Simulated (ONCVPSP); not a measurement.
**curium, ONCV: configuration errors across variants**

Cm, optimised norm-conserving Vanderbilt (ONCV), made with ONCVPSP 4.0.1 (PBE, scalar-relativistic). Core [Xe] 4f14 5d10, reference 5f7 6s2 6p6 6d1 7s1.5 (charge +0.5). Waves: 6s+7s: rc 2.15 bohr, ncon 4, nbas 7, qcut 5.4 1/bohr, 2 projectors; 6p: rc 2.10 bohr, ncon 4, nbas 8, qcut 8 1/bohr, 2 projectors, debl 1.8 Ha; 6d: rc 4.00 bohr, ncon 4, nbas 9, qcut 4 1/bohr, 1 projector; 5f: rc 1.10 bohr, ncon 3, nbas 6, qcut 11.8 1/bohr, 1 projector. Local part: polynomial inside 1.00 bohr (lpopt 5, dvloc0 -1 Ha). Core correction: Teter function fitted to the true core (icmod 2), fcfact 0.7.

All-electron excitation energies from the reference (eV): (1) 5f7 6s2 6p6 6d1 7s2 -2.900; (2) 5f7 6s2 6p6 6d1 7s1 4.242; (3) 5f7 6s2 6p6 6d1 7s0 17.073; (4) 5f7 6s2 6p5 6d1 7s2 27.690.

2 further variants failed, have other tests or too few solved ones, and are left out.

A true bound ghost makes a file unfit for plane-wave use even where its test errors are small: the radial tests pick states by their node count and pass the ghost by.

Errors AE − PS in meV (a dash: test not solved or not reliable):

```tsv
change	(1)	(2)	(3)	(4)	bound ghosts	GHOST(+) flags above zero
base	+1.5	-2.9	-16	-71	s, p, d	none
all radii but the core radius scaled by about 1.19 (s 2.56, p 2.50, d 4.76, f 1.32 bohr); local potential polynomial inside 1.20 bohr (lpopt 5, dvloc0 -1 Ha)	+1.0	-3.8	-27	-86	s	p, d
all radii but the core radius scaled by about 1.29 (s 2.78, p 2.72, d 5.18, f 1.42 bohr); local potential polynomial inside 1.30 bohr (lpopt 5, dvloc0 -1 Ha)	+0.4	-4.7	-36	-99	s	p, d
```

(1) Give the same row for: all radii but the core radius scaled by about 1.07 (s 2.30, p 2.24, d 4.28, f 1.18 bohr); local potential polynomial inside 1.08 bohr (lpopt 5, dvloc0 -1 Ha).

## Answers

(1) +1.4, -3.2, -19, -78; bound ghosts: s, p, d; GHOST(+) flags above zero: none.

Run times: 4 timed runs behind this needed 4.2 to 4.9 s of wall time each, on one thread (processor not recorded).
